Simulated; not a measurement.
A nudged elastic band was laid between two geometries of CH6B2S (10 atoms, charge 0, multiplicity 1).

Level of theory: RKS BLYP-D4/def2-SVP.

```json
{
 "movable images": "7",
 "climbing image": "yes",
 "spring": "5.0 eV/Å²",
 "optimiser": "quadratic models (default)",
 "start path": "through a guess of the saddle point",
 "force threshold": "0.05 eV/Å",
 "iteration limit": "56",
 "end points": "relaxed"
}
```

Image 0:

```xyz
10
Properties=species:S:1:pos:R:3
B -1.102 1.247 0.025
B 0.369 0.523 0.349
C 0.576 -1.031 0.534
S 1.159 -0.887 -1.261
H -1.672 1.264 -1.053
H -1.692 1.819 0.927
H 1.339 1.215 0.610
H -0.271 -1.735 0.597
H 1.438 -1.397 1.118
H -0.061 -1.069 -1.843
```

Image 8:

```xyz
10
Properties=species:S:1:pos:R:3
B -0.907 1.517 0.392
B -0.493 0.037 -0.259
C 0.403 -1.043 0.460
S 1.761 -0.306 -0.630
H -2.017 1.653 0.882
H -0.202 2.509 0.424
H -1.016 -0.321 -1.303
H 0.290 -2.120 0.249
H 0.726 -0.881 1.504
H 1.538 -1.098 -1.717
```

Question: Which bonds break or form, and what moves?

Answer: No bond is made or broken. The dihedral H7–B2–C3–S4 goes from -89 to 89°.

Question: Give the energies along the band, and the barrier.

Answer: It converged. The highest image is number 4 of 0 to 8, 6.4 kcal/mol above the first end and 6.2 kcal/mol above the last; the last end lies 0.2 kcal/mol above the first. A vibrational analysis at the climbing image gives one clearly imaginary mode, 101i cm⁻¹: a first-order saddle point.

```
image  path coordinate (Å)  energy (kcal/mol)  dihedral H7–B2–C3–S4 (°)
    0                 0.00                0.0                       -89
    1                 0.92                2.8                       -71
    2                 1.85                5.1                       -48
    3                 2.77                5.9                       -24
    4                 3.70                6.4                         2
    5                 4.48                6.0                        25
    6                 5.26                5.0                        50
    7                 6.04                2.3                        72
    8                 6.82                0.2                        89
```

Question: What is the geometry of the highest image?

Answer: 
```xyz
10
Properties=species:S:1:pos:R:3
B -1.153 1.445 0.552
B -0.014 0.509 -0.195
C 0.464 -0.928 0.250
S 1.789 -1.791 -0.734
H -2.331 1.404 0.247
H -0.857 2.274 1.394
H 0.475 1.014 -1.199
H -0.421 -1.595 0.367
H 0.876 -0.850 1.282
H 1.257 -1.533 -1.962
```

Question: What are the harmonic wavenumbers there?

Answer: 101i, 149, 159, 261, 287, 437, 523, 594, 731, 834, 904, 935, 948, 1047, 1107, 1131, 1217, 1330, 2452, 2486, 2549, 2578, 2931, 2974 cm⁻¹.

Time of the run: 12 min on 1 thread of Intel(R) Xeon(R) Processor @ 2.50GHz (Skylake/Cascade Lake) (shared host), peak memory 0.13 GiB.
